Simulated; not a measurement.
The same ligand exchange along the group B, Al, Ga, In.

Calculated with an electronic-structure code (gas phase, PBE0-D4/def2-TZVP geometries, no zero-point term in ΔE). CCSD(T)/CBS is the MP2 limit (def2-TZVPP, def2-QZVPP) plus CCSD(T) − MP2 in def2-TZVPP, frozen cores. This one scheme is used for every species. DFT in def2-TZVPP. def2 core potentials past Kr. For Ga, In outer-core shells are correlated without core-valence functions, which leaves a few kJ/mol of doubt a bond. Scalar relativity is left out up to krypton.

| reaction | ωB97X-V (kJ/mol) | PBE0-D4 (kJ/mol) |
| --- | --- | --- |
| `BSC` + `CNC` → `BN(C)C` + CH₃SH | -54 | -50 |
| `C[S][AlH2]` + `CNC` → `C[N](C)[AlH2]` + CH₃SH | 17 | 23 |
| `C[S][GaH2]` + `CNC` → `C[N](C)[GaH2]` + CH₃SH | 43 | 49 |
| `C[S][InH2]` + `CNC` → `C[N](C)[InH2]` + CH₃SH | 74 | 80 |

(1) Give the CCSD(T)/CBS values in the same order. (Best estimate.)

Largest T1 diagnostic: 0.017, for `C[N](C)[InH2]`.

Answers

(1) The calculation gave: -56, 17, 40, 69 kJ/mol.

Wall times of runs on species here: PBE0-D4/def2-TZVP vibrational analysis (9 runs), 7.5 s to 5.2 min each. They ran on 2 to 4 threads of various AMD EPYC, Arm Neoverse and Intel Xeon processors (where recorded). Some shared hosts; development build.
